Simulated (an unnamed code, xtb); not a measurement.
Highest harmonic wavenumber: GFN2-xTB against PBE0 for 6 species with O–H bonds (cm⁻¹; each level at its own relaxed geometries; xtb for GFN2-xTB; the unnamed code for the rest; where no basis is named, def2-TZVP; DFT functionals carry a dispersion term only where D3 is named).

```csv
species,quantity,GFN2-xTB
"[GeH3O3]+, singlet",highest mode,3452
"boric acid (SMILES OB(O)O), singlet",highest mode,3659
"GaCl(OH)2, singlet",highest mode,3596
"Si(OH)4 (SMILES O[Si](O)(O)O), singlet",highest mode,3703
"SiCl(OH)3, singlet",highest mode,3682
"[GeH5O4]+ (SMILES [OH][Ge]([OH])([OH])[OH2+]), singlet",highest mode,3535
```

### Question
Predict the sign and size of the difference between GFN2-xTB and PBE0 for these rows.

### Answer
Over these rows GFN2-xTB lies above PBE0 in 0 and below it in 6. Mean signed difference -283.5 cm⁻¹ (median -276.0), mean absolute 283.5 cm⁻¹. Range: -364 ([GeH3O3]+, singlet) to -228 (Si(OH)4 (SMILES O[Si](O)(O)O), singlet); nearest: Si(OH)4 (SMILES O[Si](O)(O)O), singlet.

```json
[
 {"species": "[GeH3O3]+, singlet", "quantity": "highest mode", "GFN2-xTB": "3452", "PBE": "3648", "PBE0": "3816", "GFN2-xTB − PBE0": "-364"},
 {"species": "boric acid (SMILES OB(O)O), singlet", "quantity": "highest mode", "GFN2-xTB": "3659", "PBE": "3742", "PBE0": "3904", "GFN2-xTB − PBE0": "-246"},
 {"species": "GaCl(OH)2, singlet", "quantity": "highest mode", "GFN2-xTB": "3596", "PBE": "3726", "PBE0": "3900", "GFN2-xTB − PBE0": "-303"},
 {"species": "Si(OH)4 (SMILES O[Si](O)(O)O), singlet", "quantity": "highest mode", "GFN2-xTB": "3703", "PBE": "3768", "PBE0": "3932", "GFN2-xTB − PBE0": "-228"},
 {"species": "SiCl(OH)3, singlet", "quantity": "highest mode", "GFN2-xTB": "3682", "PBE": "3768", "PBE0": "3930", "GFN2-xTB − PBE0": "-248"},
 {"species": "[GeH5O4]+ (SMILES [OH][Ge]([OH])([OH])[OH2+]), singlet", "quantity": "highest mode", "GFN2-xTB": "3535", "PBE": "3681", "PBE0": "3847", "GFN2-xTB − PBE0": "-312"}
]
```

Modes are matched by rank, not by symmetry. PBE0 is itself an approximate functional, so these are differences between two approximations. How the rows were picked: each rests on the lowest structure that PBE0 found for a species, here main-group singlets alone with hydrogen on one element at most, and only if it has the bonds drawn (isomer and cluster sets apart). 9 such values of this class stand on points that pass the checks (modes over 15 cm⁻¹, clear bonding, no singlet with degenerate open orbitals and, where defined, T1 under 0.022 for singlets or 0.03 for open shells and <S²> within 0.1 of the pure value); species with a large T1 in CCSD(T) are not taken. For 6 of them GFN2-xTB reaches like points (same bonds, angles within 12°, torsions within 30°, angle sums at three-coordinate atoms within 8°) that pass too; the other 3 are left out, so the spread may be understated. All of them are shown. Differences are taken before rounding.
